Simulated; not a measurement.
Results of a calculation; reference values are marked as such.
All-electron atom: neutral californium in [Rn] 5f10.5 7s1.5 (fractional occupations, a model configuration). Level of theory: scalar-relativistic Kohn-Sham, BLYP, spin-polarised, spherical densities, finite nucleus; open shells are filled with parallel spins first (spin-orbit coupling, left out, can overturn this in heavy ions); Fermi nuclear charge, rms radius 5.84 fm (estimated from 0.836 A^(1/3) + 0.57 fm) (a radial shooting solver on a logarithmic mesh with Libxc functionals).

Radial electron density D(r) = 4 pi r^2 rho(r):

r (bohr)  D(r) (e/bohr)    spin D(r)
0.002198          73.64     0.000530
0.003051          98.19     0.000656
0.004202          122.0     0.000718
0.005833          140.0     0.000643
0.008033          144.4     0.000377
0.01115           135.0  -0.00000947
0.01536           125.9    -0.000188
0.02115           139.5     0.000142
0.02936           178.2     0.000484
0.04043           195.8    -0.000186
0.05612           166.9      0.00463
0.07729           161.0       0.0499
0.1073            191.3        0.228
0.1478            151.2        0.607
0.2051            124.1        0.927
0.2825            139.4        0.528
0.3921            77.75     -0.00582
0.54              48.91         1.17
0.7496            41.28         3.20
1.032             23.43         3.28
1.433             12.94         1.75
1.973             5.555        0.602
2.74              1.679        0.254
3.773            0.6377        0.166
5.237            0.2483       0.0685
7.212           0.05548       0.0124
10.01          0.004862     0.000567
13.79         0.0001655   -0.0000238

D(r) has 4 maxima, at r = 0.00753, 0.0385, 0.109, 0.265 bohr, and minima at 0.0156, 0.0680, 0.189 bohr, inside which lie 1.82, 10.73, 30.16 electrons.

Cost: the run behind this took 0.73 s of wall time on one thread (processor not recorded).
